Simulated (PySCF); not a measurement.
ammonium with 1 NH3 (H7N2), SMILES N.[NH4+] (of its parts, which are bonded in the computed structure), charge +1, multiplicity 1. Atoms are numbered in the order given.

```xyz
9

N      0.0000     0.0000    -1.3017
H      0.8489    -0.4192    -1.6748
H     -0.0614     0.9448    -1.6748
H     -0.7875    -0.5256    -1.6748
H      0.0000     0.0000     0.0000
N      0.0000     0.0000     1.3017
H      0.8489     0.4192     1.6748
H     -0.7875     0.5256     1.6748
H     -0.0614    -0.9448     1.6748
```
Charge +1, spin multiplicity 1.

The structure is a stationary point at PBE0-D3(BJ)/def2-TZVP. A frequency run showed that this geometry is not a minimum.

Calculation: KT2/pcSseg-2 (PySCF).

GIAO shieldings, no solvent; atoms alike by connectivity are averaged. δ = σ(ref) − σ: ¹⁵N against NH3 (σ = 261.9 ppm); ¹H against TMS (σ = 31.47 ppm), references at their B3LYP-D3(BJ)/def2-TZVP geometries, non-relativistic.

```
nucleus                   atoms  count  δ (ppm)
-------  ----------------------  -----  -------
¹⁵N                      N1, N6      2     37.2
¹H                           H5      1    22.59
¹H       H2, H3, H4, H7, H8, H9      6     2.62
```
